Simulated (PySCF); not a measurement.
Ionisation energy of Ac(74+) by level of theory

Ac(74+) [Ne] 3s2 3p3 (4S) → Ac(75+) [Ne] 3s2 3p2 (3P), as a difference of total energies. Computed with PySCF 2.14 in an even-tempered Gaussian basis (17 s from 25 bohr⁻², ratio 2.5; 12 p from 33 bohr⁻², ratio 2.5; 4 d from 120 bohr⁻², ratio 2.7; 4 f from 190 bohr⁻², ratio 2.7), with scalar relativity by spin-free X2C-1e. Correlated levels: outer shells: 1s2 frozen; virtual orbitals above 40 to 60 times the deepest correlated orbital energy dropped. The calculations carry no spin-orbit coupling.

| method | ionisation energy (eV) |
| --- | --- |
| UHF | 9734.7 |
| MP2 (outer shells) | 9735.6 |
| SCS-MP2 (outer shells) | 9735.3 |
| CCSD (outer shells) | 9735.6 |
| CCSD(T) (outer shells) | 9735.6 |

Spin-orbit coupling is strong in these open shells (close to jj coupling). The scalar numbers leave it out and a first-order estimate fails, so it can dominate the gap to the real levels.

The ground level that NIST lists for one species does not belong to the high-spin term computed here, so part of any gap is the choice of state.

Breit and QED terms and the two-electron picture change are absent.

For comparison: 9440 ± 90 eV (theoretical estimate listed by NIST; NIST Atomic Spectra Database, ionization energies).
